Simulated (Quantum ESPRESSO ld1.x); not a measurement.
All-electron atom: Rn58+ in [Ar] 3d10.

Calculated with ld1.x of Quantum ESPRESSO 7.5: scalar-relativistic Kohn-Sham, LDA (Slater exchange, Perdew-Wang correlation), spin-polarised, spherical densities, point nucleus.

Energy parts (hartree):
total: -20750.255
kinetic: 24153.874
electron-nucleus: -47948.011
Hartree: 3318.275
exchange-correlation: -274.394

Orbitals (lengths in bohr, moments of r in powers of bohr; <r^-3> diverges for s and p1/2; r(90%) holds 90 % of the orbital's charge):
orbital,occ.,eigenvalue (hartree),<r>,r(90%),<r^-3>
1s,2,-3751.39,0.01504,0.0277,-
2s,2,-785.574,0.06310,0.0983,-
2p,6,-685.545,0.05783,0.0944,36060
3s,2,-280.674,0.1599,0.234,-
3p,6,-252.091,0.1615,0.241,8980
3d,10,-226.135,0.1455,0.224,1064

The highest occupied level is 3d at -6153.5 eV. For comparison, the ionisation energy in NIST's Atomic Spectra Database is 6169 eV (theoretical). In exact Kohn-Sham theory the highest level is minus the ionisation energy, but local and semilocal functionals leave it too shallow, through self-interaction and a potential that decays too fast; potentials with the right tail come closer.

Beside tabulated values, note that scalar-relativistic runs lack spin-orbit coupling.

The calculation behind this took 0.65 s of wall time on one thread (processor not recorded).
